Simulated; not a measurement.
## One elementary step

Start structure (GeNH$_{5}$, closed shell), relaxed at PBE0-D4/def2-TZVP:

```
7
angstrom
Ge 0.2161 -0.9059 1.1186
H -0.3312 1.0095 -0.6927
N 0.0877 0.0949 -0.8067
H -1.2934 -0.4336 1.3534
H 0.7887 0.4747 1.6867
H 1.0105 0.2063 -1.2096
H -0.4784 -0.4457 -1.4497
```

The step: GeNH₅ ([NH3][GeH2]) → GeNH₃ ([NH2][GeH]) + H₂; bonds formed: H2–H4; dative contacts that become bonds: Ge1–N3; bonds broken: Ge1–H4, H2–N3. Program: an electronic-structure code. Basis: def2-TZVPP and def2-QZVPP. Cores are frozen in the correlated methods. Filled d shells of the heavier atoms are correlated. The def2 sets are not built for correlating such inner shells, so the correlated values are less sure here. Extrapolation: Hartree–Fock as exp(−7.88 √X), correlation as X^−2.97. Energies below are by CCSD(T) at an estimated basis limit (MP2 extrapolated from triple and quadruple zeta, plus CCSD(T) − MP2 in triple zeta).

Problem. What are the electronic barrier and the energy of the step, from the start structure to the end structure? (An estimate is asked for; the value comes from the calculation.)

Solution. Computed: Barrier 36.97 kcal/mol; step energy 8.64 kcal/mol (uphill); reverse barrier, their difference, 28.33 kcal/mol. Barrier and step energy count from the start structure, the reverse barrier from the end structure.

The saddle point: One imaginary mode of 1294i cm⁻¹.
| pair | start (Å) | saddle (Å) | end (Å) |
| --- | --- | --- | --- |
| Ge1–N3 | 2.17 | 2.01 | 1.82 |
| H2–H4 | 2.68 | 0.95 | 0.75 |
| Ge1–H4 | 1.60 | 1.85 | 3.04 |
| H2–N3 | 1.01 | 1.47 | 3.73 |

Zero-point energy (harmonic, PBE0-D4): ZPE is 32.78 kcal/mol at the start and 28.94 kcal/mol at the saddle, so the barrier goes from 36.97 to 33.13 kcal/mol.

First-order rate constant out of the start structure at 298 K by transition-state theory, with harmonic vibrational free energies alone and no tunnelling: ΔA‡ = 33.61 kcal/mol, so k = (kB T/h) exp(−ΔA‡/kB T) ≈ 10^-12 s⁻¹ (an order of magnitude at best: rotation, the number of equivalent paths and anharmonicity are left out).

No T1 diagnostic of these runs exceeds 0.015.

Labels in which every atom is bracketed show which atoms are joined, not bond orders.

For scale, one of the runs: CCSD(T)/def2-TZVPP, 149 basis functions, launched by `dft run in.yaml --threads 2 --pin off --events-out ev --progress --plain --max-ram 4352MiB`. The run took 21 s on 2 CPU threads of an Arm Neoverse V1 (shared host), with 0.95 GiB of host memory at its peak.
